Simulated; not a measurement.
Ds, configuration [Rn] 5f14 6d9 7p1 (a chosen configuration; the ground configuration is not known).

All-electron calculation, scalar-relativistic Kohn-Sham, BLYP, spin-polarised, spherical densities, finite nucleus; open shells are filled with parallel spins first (spin-orbit coupling, left out, can overturn this in heavy ions); Fermi nuclear charge, rms radius 6.05 fm (estimated from 0.836 A^(1/3) + 0.57 fm). Program: a radial shooting solver on a logarithmic mesh with Libxc functionals.

Energy parts (eV):
total: -1215686.05
kinetic: 1583930.12
electron-nucleus: -3217391.38
Hartree: 435753.21
exchange-correlation: -17977.99

Orbitals (lengths in bohr, moments of r in powers of bohr):
orbital,occ.,eigenvalue (eV),<r>
1s up,1,-182933.4,0.01016
1s down,1,-182933.4,0.01016
2s up,1,-36903.25,0.04262
2s down,1,-36903.21,0.04262
2p up,3,-28093.20,0.04255
2p down,3,-28093.17,0.04255
3s up,1,-9834.914,0.1111
3s down,1,-9834.901,0.1111
3p up,3,-7477.820,0.1201
3p down,3,-7477.806,0.1201
3d up,5,-5988.544,0.1107
3d down,5,-5988.521,0.1107
4s up,1,-2774.318,0.2371
4s down,1,-2774.290,0.2371
4p up,3,-2011.018,0.2647
4p down,3,-2010.993,0.2647
4d up,5,-1444.106,0.2733
4d down,5,-1444.077,0.2733
4f up,7,-909.5892,0.2601
4f down,7,-909.5614,0.2601
5s up,1,-701.8537,0.4698
5s down,1,-701.7890,0.4698
5p up,3,-449.2992,0.5418
5p down,3,-449.2420,0.5418
5d up,5,-244.9746,0.6137
5d down,5,-244.9174,0.6136
5f up,7,-57.8307,0.7524
5f down,7,-57.7195,0.7517
6s up,1,-120.3667,0.9752
6s down,1,-120.1331,0.9743
6p up,3,-55.0803,1.230
6p down,3,-54.6595,1.228
6d up,5,-7.9653,1.903
6d down,4,-7.3761,1.903
7p up,1,-2.0827,4.448

The highest occupied level is 7p up at -2.083 eV. The spin density at the nucleus is -31.46 e/bohr^3 (1s -0.66, 2s -2.14, 3s 1.05, 4s 1.56, 5s 0.06, 6s -31.34). Spin moment in Bohr magnetons: 2.

The run behind this took 0.36 s of wall time on one thread (processor not recorded).
